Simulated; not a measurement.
Values are calculated unless marked as measured or tabulated.
Species: neutral uranium. Configuration: [Rn] 5f3.5 6d1.5 7s1 (fractional occupations, a model configuration). Level of theory: scalar-relativistic Kohn-Sham, LDA (Slater exchange, Perdew-Wang correlation), spin-unpolarised, spherical densities, finite nucleus; Fermi nuclear charge, rms radius 5.8571 fm (a radial shooting solver on a logarithmic mesh with Libxc functionals).

Local quantities along the radius. ELF = 1/(1 + alpha^2) is the electron localisation function; alpha = (tau - tau_W)/tau_unif compares the Pauli kinetic energy density with that of the uniform gas; s = |grad rho|/(2 (3 pi^2)^(1/3) rho^(4/3)) is the reduced gradient; 4 pi r^2 rho is in e/bohr; -r V(r) is the screened charge that the Kohn-Sham potential presents (atomic units). tau is taken from the large components.

r (bohr),ELF,alpha,s,4 pi r^2 rho,-r V(r)
0.0007524,1.000,0.01891,1.078,15.05,91.52
0.001036,1.000,0.02143,0.9175,23.01,91.33
0.001438,0.999,0.02539,0.7975,34.79,91.07
0.001981,0.999,0.03156,0.7172,50.56,90.71
0.002728,0.998,0.04195,0.6685,70.67,90.22
0.003757,0.996,0.06085,0.6488,93.69,89.56
0.005173,0.990,0.09874,0.6569,115.7,88.67
0.007182,0.966,0.1870,0.6923,130.5,87.46
0.00989,0.861,0.4012,0.7376,131.5,85.92
0.01362,0.558,0.8894,0.7237,121.6,83.92
0.01876,0.338,1.399,0.5267,117.5,81.37
0.02583,0.469,1.064,0.3031,138.6,78.16
0.03557,0.714,0.6325,0.3141,173.3,74.16
0.04938,0.683,0.6809,0.4440,174.8,69.18
0.068,0.382,1.271,0.4177,145.8,63.41
0.09365,0.491,1.019,0.2049,157.0,56.75
0.129,0.705,0.6466,0.3314,170.4,49.35
0.1776,0.387,1.258,0.4429,118.7,41.47
0.2465,0.493,1.015,0.1531,115.3,33.19
0.3395,0.710,0.6393,0.3572,114.3,25.48
0.4676,0.368,1.310,0.5450,57.53,18.90
0.6439,0.519,0.9625,0.3110,39.49,13.48
0.8867,0.581,0.8493,0.5099,27.63,9.077
1.231,0.371,1.302,0.5429,14.02,5.735
1.695,0.561,0.8841,0.5934,8.472,3.534
2.334,0.403,1.216,0.9369,3.772,2.135
3.215,0.148,2.401,1.144,1.347,1.322
4.427,0.155,2.334,1.313,0.5682,0.8980
6.146,0.093,3.129,2.322,0.1819,0.6281
8.464,0.011,9.644,5.196,0.03052,0.3990
11.66,0.000,57.10,14.41,0.002276,0.2032

On this mesh the ELF has minima near r = 0.019, 0.080, 0.21, 0.55, 1.2 bohr, which separate the shells, and maxima near 0.042 (0.74), 0.13 (0.71), 0.34 (0.71), 0.76 (0.65), 1.7 (0.56), 4.4 (0.16).

Self-consistent cycle (total energy in hartree, residual of the potential): 1: -27946.58432, 1e+01; 2: -27948.35062, 5e+00; 3: -27947.74108, 1e+00; 4: -27947.44415, 2e-01; 5: -27947.43360, 5e-02; 6: -27947.43942, 2e-02; 7: -27947.43991, 3e-03; 8: -27947.43995, 1e-03; 9: -27947.43995, 2e-04; 10: -27947.43995, 2e-04; 11: -27947.43995, 2e-05; 12: -27947.43995, 8e-08; 13: -27947.43995, 5e-08; 14: -27947.43995, 2e-08; 15: -27947.43995, 4e-09.

Run time: the calculation behind this needed 0.21 s of wall time on one thread of Intel Xeon Platinum 8488C. The host was shared with other jobs.
